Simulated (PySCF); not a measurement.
Isomers of C7H7NOS.

All values: PBE0/pcSseg-1 (PySCF) at GFN2-xTB geometries, gas phase, one conformer each.

**Question.** Rank by HOMO energy, lowest first.
A. `[N:1]#[C:2][CH2:3][C:4]#[C:5][C@@H:6]1[CH2:7][CH2:8][S@@:9]1=[O:10]` with C5–C6–C7–C8 -135°, C6–C7–C8–S9 18°, C7–C8–S9–O10 90°, C5–C6–S9–C8 135°
B. `[OH:1][CH2:2][c:3]1[cH:4][c:5]2[nH:6][cH:7][cH:8][c:9]2[s:10]1` with H–O1–C2–C3 -53°, O1–C2–C3–C4 84°
C. `[CH2:1]=[C:2]([CH:3]=[O:4])[CH2:5][C:6]#[C:7][C:8]([NH2:9])=[S:10]` with C1–C2–C3–O4 -179°, C1–C2–C5–C6 116°, C7–C8–N9–H 180° and 0°
D. `[O:1]=[CH:2][NH:3][C:4](=[S:5])[C:6]#[C:7][CH:8]1[CH2:9][CH2:10]1` with O1–C2–N3–C4 0°, C2–N3–C4–S5 180°
E. `[CH2:1]=[CH:2][c:3]1[cH:4][o:5][c:6]([NH2:7])[cH:8][c:9]1=[S:10]` with C1–C2–C3–C4 -18°

**Answer.** A (-6.81 eV), D (-6.55 eV), C (-6.04 eV), B (-5.88 eV), E (-5.69 eV).

**Question.** Rank by LUMO energy, highest first.
A. `[CH2:1]=[C:2]([C:3]#[C:4][C:5](=[S:6])[NH:7][CH3:8])[CH:9]=[O:10]` with C4–C5–N7–C8 0°, C1–C2–C9–O10 180°
B. `[O:1]=[CH:2][NH:3][C:4](=[S:5])[C:6]#[C:7][CH:8]1[CH2:9][CH2:10]1` with O1–C2–N3–C4 0°, C2–N3–C4–S5 180°
C. `[NH2:1][CH2:2][c:3]1[cH:4][c:5]2[o:6][cH:7][cH:8][c:9]2[s:10]1` with H–N1–C2–C3 58° and -61°, N1–C2–C3–C4 -89°
D. `[N:1]#[C:2][CH2:3][C:4]#[C:5][C@@H:6]1[CH2:7][CH2:8][S@@:9]1=[O:10]` with C5–C6–C7–C8 -135°, C6–C7–C8–S9 18°, C7–C8–S9–O10 90°, C5–C6–S9–C8 135°
E. `[CH2:1]=[CH:2][c:3]1[cH:4][o:5][c:6]([NH2:7])[cH:8][c:9]1=[S:10]` with C1–C2–C3–C4 -18°
F. `[OH:1][CH2:2][c:3]1[cH:4][c:5]2[nH:6][cH:7][cH:8][c:9]2[s:10]1` with H–O1–C2–C3 -53°, O1–C2–C3–C4 84°

**Answer.** F (-0.39 eV), C (-0.65 eV), D (-0.79 eV), E (-1.68 eV), B (-2.45 eV), A (-2.73 eV).

**Question.** Rank by the highest IAO charge on any atom, lowest value first.
A. `[N:1]#[C:2][CH2:3][C:4]#[C:5][C@@H:6]1[CH2:7][CH2:8][S@@:9]1=[O:10]` with C5–C6–C7–C8 -135°, C6–C7–C8–S9 18°, C7–C8–S9–O10 90°, C5–C6–S9–C8 135°
B. `[CH2:1]=[C:2]([C:3]#[C:4][C:5](=[S:6])[NH:7][CH3:8])[CH:9]=[O:10]` with C4–C5–N7–C8 0°, C1–C2–C9–O10 180°
C. `[OH:1][CH2:2][c:3]1[cH:4][c:5]2[nH:6][cH:7][cH:8][c:9]2[s:10]1` with H–O1–C2–C3 -53°, O1–C2–C3–C4 84°
D. `[O:1]=[CH:2][NH:3][C:4](=[S:5])[C:6]#[C:7][CH:8]1[CH2:9][CH2:10]1` with O1–C2–N3–C4 0°, C2–N3–C4–S5 180°

**Answer.** B (+0.290 e), D (+0.313 e), C (+0.346 e), A (+1.052 e).

All values together:

| SMILES | μ (D) | HOMO (eV) | LUMO (eV) | lowest IAO charge (e) | highest IAO charge (e) | lowest Hirshfeld charge (e) | highest Hirshfeld charge (e) |
| --- | --- | --- | --- | --- | --- | --- | --- |
| C=C(C=O)CC#CC(N)=S | 4.55 | -6.04 | -2.21 | -0.434 (N) | +0.295 (H) | -0.238 (S) | +0.148 (H) |
| C=Cc1coc(N)cc1=S | 6.47 | -5.69 | -1.68 | -0.492 (N) | +0.337 (C) | -0.220 (S) | +0.154 (H) |
| O=CNC(=S)C#CC1CC1 | 2.28 | -6.55 | -2.45 | -0.431 (O) | +0.313 (C) | -0.241 (O) | +0.152 (C) |
| C=C(C#CC(=S)NC)C=O | 3.05 | -6.14 | -2.73 | -0.376 (O) | +0.290 (H) | -0.241 (S) | +0.137 (H) |
| N#CCC#C[C@@H]1CC[S@@]1=O | 3.61 | -6.81 | -0.79 | -0.862 (O) | +1.052 (S) | -0.345 (O) | +0.333 (S) |
| NCc1cc2occc2s1 | 1.21 | -6.07 | -0.65 | -0.567 (N) | +0.291 (S) | -0.244 (N) | +0.106 (H) |
| OCc1cc2[nH]ccc2s1 | 4.13 | -5.88 | -0.39 | -0.547 (O) | +0.346 (H) | -0.241 (O) | +0.157 (H) |

Conformers: `[CH2:1]=[C:2]([CH:3]=[O:4])[CH2:5][C:6]#[C:7][C:8]([NH2:9])=[S:10]` with C1–C2–C3–O4 -179°, C1–C2–C5–C6 116°, C7–C8–N9–H 180° and 0°; `[CH2:1]=[CH:2][c:3]1[cH:4][o:5][c:6]([NH2:7])[cH:8][c:9]1=[S:10]` with C1–C2–C3–C4 -18°; `[O:1]=[CH:2][NH:3][C:4](=[S:5])[C:6]#[C:7][CH:8]1[CH2:9][CH2:10]1` with O1–C2–N3–C4 0°, C2–N3–C4–S5 180°; `[CH2:1]=[C:2]([C:3]#[C:4][C:5](=[S:6])[NH:7][CH3:8])[CH:9]=[O:10]` with C4–C5–N7–C8 0°, C1–C2–C9–O10 180°; `[N:1]#[C:2][CH2:3][C:4]#[C:5][C@@H:6]1[CH2:7][CH2:8][S@@:9]1=[O:10]` with C5–C6–C7–C8 -135°, C6–C7–C8–S9 18°, C7–C8–S9–O10 90°, C5–C6–S9–C8 135°; `[NH2:1][CH2:2][c:3]1[cH:4][c:5]2[o:6][cH:7][cH:8][c:9]2[s:10]1` with H–N1–C2–C3 58° and -61°, N1–C2–C3–C4 -89°; `[OH:1][CH2:2][c:3]1[cH:4][c:5]2[nH:6][cH:7][cH:8][c:9]2[s:10]1` with H–O1–C2–C3 -53°, O1–C2–C3–C4 84°.

Timing: 7 timed runs behind this (PBE0/pcSseg-1 NMR shielding; inputs of 17 atoms) took 36 s to 2 min of wall time each (median 80 s), on one thread of various AMD EPYC, Arm Neoverse and Intel Xeon processors (where recorded). Some hosts were shared with other jobs, which can slow a run.
